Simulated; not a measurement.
`O=C1OC1[SiH3]` + H₂ → `O=C1CO1` + SiH₄  (hydrogenolysis of a C–Si bond)

Program: an electronic-structure code. Geometries: PBE0-D4/def2-TZVP. ΔE: electronic, gas phase. CCSD(T)/CBS adds triple-zeta CCSD(T) − MP2 to the extrapolated MP2 energy (def2 sets, frozen cores). This one scheme is used for every species. DFT in def2-TZVPP. B3LYP here is the variant with VWN-RPA as its local correlation; programs differ in this.

`O=C1OC1[SiH3]`:

```xyz
9

O     2.534    0.890   -0.267
C     1.634    0.262    0.169
O     1.142   -0.091    1.342
C     0.447   -0.557    0.055
Si   -1.273    0.152   -0.236
H     0.613   -1.619   -0.117
H    -2.224   -0.485    0.707
H    -1.221    1.616   -0.020
H    -1.651   -0.169   -1.634
```

H₂:

```xyz
2

H     0.257    0.231   -0.141
H    -0.257   -0.231    0.141
```

`O=C1CO1`:

Cartesian coordinates in Å:
```
O 0.634 1.301 -1.341
C 0.405 0.535 -0.472
C -0.410 -0.388 0.278
O 1.015 -0.006 0.570
H -0.527 -1.415 -0.051
H -1.117 -0.027 1.017
```

SiH₄:

Cartesian coordinates in Å:
```
Si 0.000 0.000 0.000
H 1.402 0.415 0.255
H -0.234 -0.079 -1.464
H -0.927 0.995 0.596
H -0.241 -1.331 0.613
```

CCSD(T)/CBS gives -25.0 kJ/mol.

**Question.** Another level gave -27.4 kJ/mol. Which?
A. B3LYP-D4/def2-TZVPP
B. revPBE-D4/def2-TZVPP
C. MP2/def2-TZVPP
D. CAM-B3LYP-D4/def2-TZVPP

**Answer.** A. B3LYP-D4 -27.4, MP2/def2-TZVPP -23.3, CAM-B3LYP-D4 -31.8, revPBE-D4 -18.9 kJ/mol.

**Question.** What do rigid-rotor, harmonic-oscillator terms from PBE0-D4/def2-TZVP frequencies (298.15 K, 1 bar) make of the CCSD(T)/CBS value? (Best estimate.)

**Answer.** The program gave: ΔZPE = +16.6 kJ/mol, ΔH = -12.7 kJ/mol, ΔS = 17 J/(mol·K), ΔG = -17.9 kJ/mol.

Largest T1 diagnostic among the species: 0.017.

In def2-TZVPP, CCSD(T) changes the Hartree–Fock value by +23.0 kJ/mol (the triples alone add +5.2 kJ/mol) and MP2 changes it by +28.7 kJ/mol. From PBE to PBE0 (25 % exact exchange), in def2-TZVPP and without D4, ΔE moves by −4.8 kJ/mol. The D4 term adds +8.9 kJ/mol with B3LYP and +4.9 kJ/mol with PBE0; it sums over pairs of atoms, weighted by their polarisabilities, and B3LYP, whose exchange is more repulsive, gets the larger term.

CCSD(T)/CBS has its own doubt, a few kJ/mol and more with outer-core shells, so smaller differences from it don't rank the levels.

Wall-clock times of runs on species here (2 to 9 atoms): PBE0-D4/def2-TZVPP single point (4 runs), 0.05 to 4.1 s each; PBE-D4/def2-TZVPP single point (4 runs), 0.1 to 3.5 s each; CAM-B3LYP-D4/def2-TZVPP single point (4 runs), 0.1 to 4.2 s each; B3LYP-D4/def2-TZVPP single point (4 runs), 0.1 to 6 s each; CCSD(T)/def2-TZVPP single point (4 runs), 0.1 s to 2.5 min each; PBE0-D4/def2-TZVP vibrational analysis (4 runs), 0.15 s to 3 min each. They ran on 2 threads of Arm Neoverse V1 or Intel Xeon at 2.6 GHz (where recorded). Some hosts were shared with other jobs. The program was a development build.
